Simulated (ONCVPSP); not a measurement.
# Building the ONCV potential for Lr (PBE, scalar-relativistic).

- Element: lawrencium
- Generator: ONCVPSP 4.0.1
- Type: optimised norm-conserving Vanderbilt (ONCV)
- Functional: PBE
- Relativity: scalar-relativistic
- Frozen core: [Rn]
- Valence charge: 17
- Reference configuration: 5f13 6d1 7s2 7p1
- Partial waves: 7s: rc 2.30 bohr, ncon 4, nbas 6, qcut 2.6 1/bohr, 3 projectors, debl 3.1 Ha; 7p: rc 3.90 bohr, ncon 4, nbas 7, qcut 2 1/bohr, 3 projectors, debl 3.7 Ha; 6d: rc 2.45 bohr, ncon 4, nbas 7, qcut 4.1 1/bohr, 2 projectors, debl 3.1 Ha; 5f: rc 1.30 bohr, ncon 3, nbas 8, qcut 13 1/bohr, 2 projectors, debl 0.4 Ha
- Local potential: polynomial inside 0.80 bohr (lpopt 5, dvloc0 4 Ha)
- Core correction: Teter function fitted to the true core (icmod 2), fcfact 0.3

In the f channel the program set the typed energies aside and used -0.719, 0.250 Ha.

Poles of the logarithmic derivatives, all-electron (AE) and pseudo (PS). s: poles at 2.2 (AE) and -1.9, 2.2 (PS) Ha. p: poles at 0.5, 2.5 (AE) and 0.6, 2.7, 4.1 (PS) Ha. d: poles at 0.5, 4.9 (AE) and 0.5, 4.9 (PS) Ha. f: poles at 0.4 (AE) and 0.4 (PS) Ha. Test radii: s 2.33, p 3.95, d 2.49, f 1.32 bohr.

* Cutoffs needed: 67 Ha and 75 Ha (the cutoffs (Ha) at which the residual kinetic energy of the hardest occupied pseudo-wave falls to 1 and 0.1 mHa per electron)
* Ghost test: ghosts flagged at negative energy: s at -1381.3 eV, s at -331.6 eV, s at -52.3 eV, p at -323.4 eV, f at -3890.1 eV; GHOST(+) flagged for d at 6.0 eV, p at 112.1 eV; a true bound ghost makes a file unfit for plane-wave use
* Largest excitation error: -542 meV (all-electron minus pseudo) for 5f14 6d0 7s2 7p0, out of 4 test configurations
* rms error of d²Exc/dni dnj: 5.15 mHa without and 3.78 mHa with the model core

Timing: the ONCVPSP run behind this took 6.2 s on one thread (processor not recorded).
